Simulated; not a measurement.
`O=CO[SiH2][SiH2]O` + `N[SiH](O)O` → `O[SiH2]N[SiH](O)O` + `O=CO[SiH3]`  (cleavage of the Si–Si bond)

Program: an electronic-structure code. Geometries: PBE0-D4/def2-TZVP. ΔE: electronic, gas phase. CCSD(T)/CBS is the MP2 limit (def2-TZVPP, def2-QZVPP) plus CCSD(T) − MP2 in def2-TZVPP, frozen cores. This one scheme is used for every species. DFT in def2-TZVPP. One conformer a species, not always the lowest.

Q: Is it downhill or uphill in electronic energy at CCSD(T)/CBS, and by how much? (An estimate is asked.)

A: Computed: Downhill: ΔE = -78.8 kJ/mol.

Q: What do these levels give: B2PLYP, PBE0, HF/def2-TZVPP, SCS-MP2/def2-TZVPP, CCSD/def2-TZVPP, SCS-MP2/def2-QZVPP? (An estimate is asked.)

A: the program gave: B2PLYP -80.4, PBE0 -63.7, HF/def2-TZVPP -93.2, SCS-MP2/def2-TZVPP -90.5, CCSD/def2-TZVPP -83.4, SCS-MP2/def2-QZVPP -89.3 kJ/mol.

Largest T1 diagnostic among the species: 0.016.

In def2-TZVPP, CCSD(T) changes the Hartree–Fock value by +11.8 kJ/mol (the triples alone add +1.9 kJ/mol) and MP2 changes it by +3.9 kJ/mol. From PBE to PBE0 (25 % exact exchange), in def2-TZVPP and without D4, ΔE moves by −8.0 kJ/mol.

Wall times of runs on species here: PBE0-D4/def2-TZVP vibrational analysis (3 runs), 78 s to 1.7 min each. They ran on 2 threads of AMD EPYC 7R13 or Arm Neoverse V2, plus one NVIDIA H100 GPU for one of the runs. Shared hosts and GPUs; development build.
